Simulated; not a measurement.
Values are calculated unless marked as measured or tabulated.
Ionisation of Pu, [Rn] 5f6 7s2, to Pu+, [Rn] 5f6 7s1, under several functionals. Scalar-relativistic Kohn-Sham, spin-polarised, spherical densities, finite nucleus; open shells are filled with parallel spins first (spin-orbit coupling, left out, can overturn this in heavy ions); a radial shooting solver on a logarithmic mesh with Libxc functionals.

functional                                        E(Pu) (hartree)  Exc (hartree)  IE (eV)  -e(HOMO) (eV)  <r> HOMO (bohr)  IE error (eV)
BP86                                                  -29552.1917      -493.6351    5.960          3.027            1.411         -0.066
exchange-only PBE                                     -29543.4725      -484.8638    5.151          2.142            1.419         -0.875
B86b exchange with PBE correlation                    -29551.1279      -492.5848    5.784          2.966            1.408         -0.241
BLYP                                                  -29550.5992      -492.0261    5.883          2.645            1.413         -0.142
LDA (Slater exchange, Perdew-Zunger correlation)      -29534.8104      -476.4031    6.100          2.993            1.413         +0.074

NIST Atomic Spectra Database: 6.026 eV (measured). Closest: BP86. The Delta-SCF values span 0.95 eV, the total energies 17.38 hartree. The highest occupied level is 5f. Open shells are spherical and high-spin; term and fine-structure splittings are not resolved. Spin-orbit splitting is averaged out at the scalar-relativistic level.

Time and hardware: 10 timed runs behind this took 0.31 to 0.34 s of wall time each (median 0.33 s), on one thread (processor not recorded).
